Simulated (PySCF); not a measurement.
PySCF 2.14 output of an unrestricted PW91 calculation on a single atom or ion in cc-pVDZ-X2C, with scalar relativity by spin-free X2C-1e:

```
SCF conv_tol = 1e-09
number electrons alpha = 47  beta = 43
    J. P. Perdew. In P. Ziesche and H. Eschrig, editors, Proceedings of the 75. WE-Heraeus-Seminar and 21st Annual International Symposium on Electronic Structure of Solids, 11. Berlin, 1991. Akademie Verlag.
    J. P. Perdew, J. A. Chevary, S. H. Vosko, K. A. Jackson, M. R. Pederson, D. J. Singh, and C. Fiolhais.,  Phys. Rev. B 46, 6671 (1992)
    J. P. Perdew, J. A. Chevary, S. H. Vosko, K. A. Jackson, M. R. Pederson, D. J. Singh, and C. Fiolhais.,  Phys. Rev. B 48, 4978 (1993)
    J. P. Perdew. In P. Ziesche and H. Eschrig, editors, Proceedings of the 75. WE-Heraeus-Seminar and 21st Annual International Symposium on Electronic Structure of Solids, 11. Berlin, 1991. Akademie Verlag.
    J. P. Perdew, J. A. Chevary, S. H. Vosko, K. A. Jackson, M. R. Pederson, D. J. Singh, and C. Fiolhais.,  Phys. Rev. B 46, 6671 (1992)
    J. P. Perdew, J. A. Chevary, S. H. Vosko, K. A. Jackson, M. R. Pederson, D. J. Singh, and C. Fiolhais.,  Phys. Rev. B 48, 4978 (1993)
cycle= 1 E= -27985.358819026  delta_E= -0.0145  |g|= 0.0414  |ddm|= 0.768
cycle= 2 E= -27985.3599342502  delta_E= -0.00112  |g|= 0.00997  |ddm|= 0.609
cycle= 3 E= -27985.3603700909  delta_E= -0.000436  |g|= 0.00737  |ddm|= 0.482
cycle= 4 E= -27985.360440968  delta_E= -7.09e-05  |g|= 0.00353  |ddm|= 0.114
cycle= 5 E= -27985.360466732  delta_E= -2.58e-05  |g|= 0.00281  |ddm|= 0.146
cycle= 6 E= -27985.3604683164  delta_E= -1.58e-06  |g|= 0.00106  |ddm|= 0.0162
cycle= 7 E= -27985.3604702594  delta_E= -1.94e-06  |g|= 0.000235  |ddm|= 0.0408
cycle= 8 E= -27985.360470288  delta_E= -2.87e-08  |g|= 2.01e-05  |ddm|= 0.000704
cycle= 9 E= -27985.3604702885  delta_E= -4.44e-10  |g|= 1.14e-06  |ddm|= 0.00051
converged SCF energy = -27985.3604702885  <S^2> = 6.0006293  2S+1 = 5.0002517
```

The run itself started from symmetry-adapted Hartree-Fock orbitals and held the occupation by maximum overlap, on a logarithmic radial grid, so the iterations belong to that start.

Which element, charge and spin multiplicity is this?

U²⁺ (uranium, charge +2), multiplicity 5; the state was [Rn] 5f3 7s1, one real determinant (an excited configuration).

⟨L²⟩ = 35.97 against 42 for a pure I term, so this real determinant mixes terms. Spin-orbit coupling, absent here, splits the open shell strongly. The s, p, d and f populations moved away from the nominal configuration during the SCF.
